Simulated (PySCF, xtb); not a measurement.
B(Cl)3(OH2) (BCl₃H₂O), SMILES ClB(Cl)Cl.O (of its parts, which are bonded in the computed structure), neutral, multiplicity 1.

Harmonic wavenumbers (cm⁻¹) from GFN2-xTB (xtb) at its own minimum, in rising order: 127, 170, 177, 183, 247, 247, 337, 420, 521, 576, 750, 758, 1393, 3401, 3403.

What does ωB97X-D3(BJ)/def2-SVP (PySCF 2.14.0) give at its own minimum? (An estimate is asked for; the answer gives what the named calculation found.)

123, 206, 217, 301, 305, 314, 443, 583, 675, 705, 940, 997, 1587, 3733, 3824. Paired by order, the mean absolute difference is 150 cm⁻¹ and the zero-point energies are 18.2 and 21.4 kcal/mol.
